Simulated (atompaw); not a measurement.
**Scattering properties, PAW (atompaw) potential for calcium (Ca)**

atompaw 4.2.0.5 input, output lines left out:

```
Ca 20
LDA-PW scalarrelativistic loggrid 1500 logderivrange -5 5 251
4 4 3 0 0 0
4 1 0
3 2 0
0 0 0
c
c
v
v
c
v
v
v
2
2.60 2.45 1.95 1.70
n
n
y
1.3
n
modrrkj vanderbiltortho sinc
3 0 troulliermartins
1.65
2.60
1.30
2.60
2.60
2.60
```

The phase is arctan(r·u′/u) with u = r·R(r), unwrapped; energies in Ry, scanned from -5 to 5 Ry. A pole is an energy at which the radial function vanishes at the test radius. The pseudo phase is shifted by a multiple of π to meet the all-electron one at the reference energy, and phase errors are pseudo minus all-electron; the curves can meet again beyond the range given. Levels narrower than the energy grid can be missing from the lists of poles.

```tsv
channel	radius (bohr)	reference energy (Ry)	poles, all-electron	poles, pseudo	unbroken range about the reference energy with phases within 0.05 rad	phase error 1 Ry above the reference energy (rad)
s	2.61	-0.28	-3.37, 3.10	-3.37, 2.92	below 4.2	-0.006
p	2.61	-0.11	-1.91, 3.95	-1.91, 4.05	the whole range	+0.003
d	2.61	-0.16	0.33	0.25	-0.2 to 0.1	-0.069
```

Phases in the s channel:

```
E (Ry)  all-electron  pseudo
 -5.00         1.370   1.370
 -4.76         1.361   1.361
 -4.52         1.350   1.350
 -4.28         1.335   1.335
 -4.04         1.310   1.310
 -3.80         1.257   1.257
 -3.56         0.851   0.850
 -3.32        -1.635  -1.635
 -3.08        -1.737  -1.737
 -2.84        -1.775  -1.775
 -2.60        -1.800  -1.800
 -2.36        -1.823  -1.823
 -2.12        -1.845  -1.846
 -1.88        -1.871  -1.871
 -1.64        -1.900  -1.900
 -1.40        -1.936  -1.936
 -1.16        -1.981  -1.981
 -0.92        -2.041  -2.041
 -0.68        -2.124  -2.124
 -0.44        -2.248  -2.248
 -0.20        -2.445  -2.445
  0.04        -2.771  -2.771
  0.28        -3.249  -3.252
  0.52        -3.732  -3.737
  0.76        -4.063  -4.069
  1.00        -4.264  -4.270
  1.24        -4.390  -4.396
  1.48        -4.475  -4.482
  1.72        -4.536  -4.544
  1.96        -4.583  -4.591
  2.20        -4.619  -4.629
  2.44        -4.649  -4.660
  2.68        -4.675  -4.688
  2.92        -4.697  -4.713
  3.16        -4.718  -4.736
  3.40        -4.736  -4.759
  3.64        -4.754  -4.782
  3.88        -4.771  -4.807
  4.12        -4.789  -4.835
  4.36        -4.807  -4.868
  4.60        -4.826  -4.911
  4.84        -4.846  -4.971
```

Time and hardware: the atompaw run behind this took 5.4 s (wall time) on one thread (processor not recorded).
